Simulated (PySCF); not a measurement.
Gas-phase reaction: 3 GeF4 + C4H8 (isobutene) = 3 GeH2F2 + 2 C2HF3

Method: PySCF energies (xtb for GFN2) plus ideal-gas RRHO corrections (1 bar). † marks an energy on the PBE0/def2-TZVP geometry and frequencies; other levels use their own. 6-31G* has spherical d functions here. All species are closed-shell singlets. B3LYP is the form with VWN-RPA correlation. Ge: all electrons, no relativistic terms. GeH2F2: computed as isolated molecules; such fragments, hydroxides, amides, oligomers or adducts are transient or little studied in the gas. The harmonic model lacks anharmonicity and excited electronic states, which grow with temperature; levels with a mode under 35 cm⁻¹ are left out. Internal rotation in C4H8 (isobutene) is treated as a harmonic vibration of one conformer, which makes the entropy rough.

ΔH° and ΔS° at 298 K: B3LYP/6-31G* 816 kJ, 216 J/K; BLYP/def2-TZVP† 805 kJ, 216 J/K; GFN2-xTB 543 kJ, 184 J/K; HF/def2-TZVP† 922 kJ, 216 J/K.

Task: With the heat capacities included, give log10 K (1 bar) at 600, 1200, 1600, 1800, 2000 K from B3LYP/6-31G*, BLYP/def2-TZVP†, GFN2-xTB, HF/def2-TZVP†.

Result: 
```csv
T (K),B3LYP/6-31G*,BLYP/def2-TZVP†,GFN2-xTB,HF/def2-TZVP†
600,-59.8,-58.9,-37.7,-69.1
1200,-24.4,-24.0,-14.0,-29.0
1600,-15.6,-15.2,-8.1,-19.1
1800,-12.6,-12.3,-6.1,-15.7
2000,-10.3,-10.0,-4.5,-13.1
```
